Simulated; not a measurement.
Results of a calculation; reference values are marked as such.
Polarisability of neutral radon, [Rn], at imaginary frequency. Level of theory: scalar-relativistic Kohn-Sham, LB94 model potential, spin-unpolarised, spherical densities, finite nucleus; Fermi nuclear charge, rms radius 5.6915 fm (a radial shooting solver on a logarithmic mesh with Libxc functionals). Response by self-consistent Sternheimer equations with the Hartree and adiabatic LDA kernel, the relativistic mass of each level held fixed and spin-orbit coupling left out.

| w (hartree) | alpha1(iw) (bohr^3) | alpha2(iw) (bohr^5) |
|---|---|---|
| 0.00266 | 32.80 | 260.7 |
| 0.0143 | 32.76 | 260.5 |
| 0.0360 | 32.56 | 259.3 |
| 0.0697 | 31.95 | 255.6 |
| 0.118 | 30.50 | 246.6 |
| 0.186 | 27.78 | 228.9 |
| 0.280 | 23.60 | 199.8 |
| 0.413 | 18.36 | 159.9 |
| 0.605 | 12.98 | 115.0 |
| 0.892 | 8.361 | 73.47 |
| 1.35 | 4.957 | 41.24 |
| 2.12 | 2.710 | 20.04 |
| 3.59 | 1.300 | 8.134 |
| 6.94 | 0.4780 | 2.497 |
| 17.5 | 0.1098 | 0.4365 |

Static values: alpha1 = 32.80 bohr^3 (4.860 angstrom^3; uncoupled 55.84), alpha2 = 260.7 bohr^5, alpha3 = 4476 bohr^7. C6 = 396.7, C8 = 16470, triple-dipole C9 = 9223 atomic units. One-pole (London) frequency 4 C6 / (3 alpha1^2) = 0.492 hartree, against 0.452 for minus the highest occupied eigenvalue. Recommended static value: 35 bohr^3 (Schwerdtfeger and Nagle, 2023 table).

Cost: the run behind this took 0.92 s of wall time on one thread (processor not recorded).
